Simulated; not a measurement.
Reactions of CH6SeSi, SMILES `C[Se][SiH3]`.

Gas-phase electronic energies from the program, PBE0-D4/def2-TZVP geometries. CCSD(T)/CBS is the MP2 limit (def2-TZVPP, def2-QZVPP) plus CCSD(T) − MP2 in def2-TZVPP, frozen cores. This one scheme is used for every species, atoms too. DFT in def2-TZVPP. B3LYP here is the variant with VWN-RPA as its local correlation; programs differ in this. Open shells (•) are unrestricted, without spin–orbit coupling. Spin–orbit coupling would lower the free atoms: a little for C, Si; clearly for Se. Elements past krypton have def2 core potentials. For Ga, Ge, In, Se, Sn outer-core shells are correlated without core-valence functions, so the limit isn't a true one: a few kJ/mol of doubt a bond, and 10 to 20 or more in all where bonds break to atoms. Scalar relativity is left out up to krypton. One conformer a species, not always the lowest.

```json
{"reaction": "`C[Se][SiH3]` + `CO[SiH2]S` → `CO[SiH2][Se]C` + `[SiH3]S`", "HF/CBS(def2) (kJ/mol)": "3", "B3LYP-D4 (kJ/mol)": "-3", "CCSD(T)/CBS(def2) (kJ/mol)": "-3"}
{"reaction": "`C[Se][SiH3]` + `[CH3][GeH2][CH2]N` → `NC[Se][SiH3]` + `[CH3][GeH2][CH3]`", "HF/CBS(def2) (kJ/mol)": "-18", "B3LYP-D4 (kJ/mol)": "-25", "CCSD(T)/CBS(def2) (kJ/mol)": "-24"}
{"reaction": "`C[Se][SiH3]` + CH₃NH₂ → `NC[Se][SiH3]` + CH₄", "HF/CBS(def2) (kJ/mol)": "-7", "B3LYP-D4 (kJ/mol)": "-22", "CCSD(T)/CBS(def2) (kJ/mol)": "-20"}
{"reaction": "`C[Se][SiH3]` + `C=NC(F)OC` → `CO[SiH2][Se]C` + `C=NCF`", "HF/CBS(def2) (kJ/mol)": "-131", "B3LYP-D4 (kJ/mol)": "-136", "CCSD(T)/CBS(def2) (kJ/mol)": "-135"}
{"reaction": "`C[Se][SiH3]` + `N=CCO` → `C[Se]CC=N` + `O[SiH3]`", "HF/CBS(def2) (kJ/mol)": "-60", "B3LYP-D4 (kJ/mol)": "-60", "CCSD(T)/CBS(def2) (kJ/mol)": "-67"}
{"reaction": "`C[Se][SiH3]` → C• + 6 H• + Se• + Si•", "HF/CBS(def2) (kJ/mol)": "2136", "B3LYP-D4 (kJ/mol)": "2851", "CCSD(T)/CBS(def2) (kJ/mol)": "2863"}
{"reaction": "`C[Se][SiH3]` + `N=C(O)[SiH3]` → `C[Se][SiH2]O` + `N=C[SiH3]`", "HF/CBS(def2) (kJ/mol)": "-96", "B3LYP-D4 (kJ/mol)": "-83", "CCSD(T)/CBS(def2) (kJ/mol)": "-93"}
{"reaction": "`C[Se][SiH3]` + `[F][InH][F]` → `C[Se][In]([F])[F]` + SiH₄", "HF/CBS(def2) (kJ/mol)": "-45", "B3LYP-D4 (kJ/mol)": "-43", "CCSD(T)/CBS(def2) (kJ/mol)": "-42"}
{"reaction": "`C[Se][SiH3]` + `[SiH3][CH2][GaH][Cl]` → `[SiH3][Se][GaH][Cl]` + `CC[SiH3]`", "HF/CBS(def2) (kJ/mol)": "-112", "B3LYP-D4 (kJ/mol)": "-103", "CCSD(T)/CBS(def2) (kJ/mol)": "-100"}
{"reaction": "`C[Se][SiH3]` + `C[O][SnH]([OH])[Cl]` → `C[O][SnH]([Cl])[O][SiH3]` + `C[SeH]`", "HF/CBS(def2) (kJ/mol)": "-66", "B3LYP-D4 (kJ/mol)": "-48", "CCSD(T)/CBS(def2) (kJ/mol)": "-46"}
```

Largest T1 diagnostic: 0.017, for `[F][InH][F]`.

Wall-clock times of runs on species here (4 to 13 atoms): PBE0-D4/def2-TZVPP single point (26 runs), 0.25 to 8.1 s each on 2 to 4 threads, plus one NVIDIA H100 GPU for 2 of the runs; CCSD(T)/def2-QZVPP single point (4 runs), 4.8 to 27 s each on 2 threads, plus one NVIDIA H100 GPU for 2 of the runs; PBE0-D4/def2-TZVP relaxation (26 runs), 0.85 s to 3 min each on 2 to 4 threads, plus one NVIDIA H100 GPU for 5 of the runs; PBE0-D4/def2-TZVP vibrational analysis (19 runs), 1.7 s to 4.2 min each on 2 to 4 threads, plus one NVIDIA H100 GPU for 2 of the runs. They ran on various AMD EPYC, Arm Neoverse and Intel Xeon processors (where recorded). Some hosts and some GPUs were shared, and the program was a development build.
